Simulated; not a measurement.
Reactions of CH5NOSSi, SMILES `OC(=S)N[SiH3]`.

Calculated with an electronic-structure code (gas phase, PBE0-D4/def2-TZVP geometries, no zero-point term in ΔE). CCSD(T)/CBS adds triple-zeta CCSD(T) − MP2 to the extrapolated MP2 energy (def2 sets, frozen cores). This one scheme is used for every species, atoms too. No spin–orbit coupling; open shells (•) take unrestricted orbitals. Spin–orbit coupling would lower the free atoms: a little for C, O, S, Si. Elements past krypton have def2 core potentials. For Se, Te outer-core shells are correlated without core-valence functions, so the limit isn't a true one: a few kJ/mol of doubt a bond, and 10 to 20 or more in all where bonds break to atoms. Scalar relativity is left out up to krypton. Each species was taken in one conformer, which may not be the lowest.

Order these by ΔE at CCSD(T)/CBS, lowest first. (Estimate.)
A. `OC(=S)N[SiH3]` + `C[O][Al]([OH])[F]` → `C[O][Al]([F])[O][SiH3]` + `NC(O)=S`
B. `OC(=S)N[SiH3]` → C• + 5 H• + N• + O• + S• + Si•
C. `OC(=S)N[SiH3]` + H₂ → `[SiH3]NC=S` + H₂O
D. `OC(=S)N[SiH3]` + `[AlH2][SeH]` → `[AlH2][Se][SiH3]` + `NC(O)=S`
E. `OC(=S)N[SiH3]` + `CS[Si]O` → `CS[Si]O[SiH3]` + `NC(O)=S`
F. `OC(=S)N[SiH3]` + H₂Te → `OC(=S)[TeH]` + `N[SiH3]`
G. `OC(=S)N[SiH3]` → `NC(O)=S` + `[SiH2]`
H. `OC(=S)N[SiH3]` → `O[SiH]1NCS1`

H (-165.2 kJ/mol), A (-50.8 kJ/mol), E (-35.6 kJ/mol), C (-19.3 kJ/mol), D (-9.5 kJ/mol), F (+76.2 kJ/mol), G (+292.0 kJ/mol), B (+3577.2 kJ/mol).

Largest T1 diagnostic: 0.017, for `[SiH3]NC=S`.

Wall times of runs on species here (2 to 12 atoms): PBE0-D4/def2-TZVP relaxation (16 runs), 0.15 s to 2.1 min each on 2 to 4 threads, plus one NVIDIA H100 GPU for one of the runs; PBE0-D4/def2-TZVP vibrational analysis (12 runs), 0.15 s to 4 min each on 2 to 4 threads. They ran on various AMD EPYC, Arm Neoverse and Intel Xeon processors (where recorded). Some hosts and some GPUs were shared, and the program was a development build.
